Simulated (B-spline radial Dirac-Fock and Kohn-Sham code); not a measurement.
**Subshell cross sections of Mt⁷⁺, photon energy 179 eV**

System: the Mt⁷⁺ ion, [Rn] 5f14 6d2 (predicted ground configuration).

The computed values come from a radial atomic solver: the independent-particle Dirac-Slater model, thresholds from Dirac-Fock. The asymmetry parameter β is from the dipole term alone. Kinetic energies are from the vacuum level. Open shells are spread statistically over j, without multiplet splitting.

The last column is dσ/dΩ = σ/(4π) · [1 − (β/2) P₂(cos θ)] at θ = 90° from the beam of unpolarised light.

| subshell | electrons | binding (eV) | kinetic (eV) | σ (kb) | β | dσ/dΩ (kb/sr) |
| --- | --- | --- | --- | --- | --- | --- |
| O6 (5f5/2) | 6 | 152.6 | 26.44 | 5560 | 0.34 | 480 |
| O7 (5f7/2) | 8 | 147.7 | 31.28 | 6200 | 0.41 | 544 |
| P2 (6p1/2) | 2 | 176.1 | 2.94 | 335 | 1.94 | 39.5 |
| P3 (6p3/2) | 4 | 138.5 | 40.51 | 194 | -0.22 | 14.6 |
| P4 (6d3/2) | 0.8 | 93.89 | 85.11 | 19.1 | 1.65 | 2.14 |
| P5 (6d5/2) | 1.2 | 90.69 | 88.31 | 26.6 | 1.02 | 2.66 |

Branching ratios of the spin-orbit partners (statistical value in brackets): 5f 1.11 (1.33), 6p 0.58 (2.00), 6d 1.40 (1.50).

At such low photon energies correlation between channels can change these cross sections by tens of per cent.
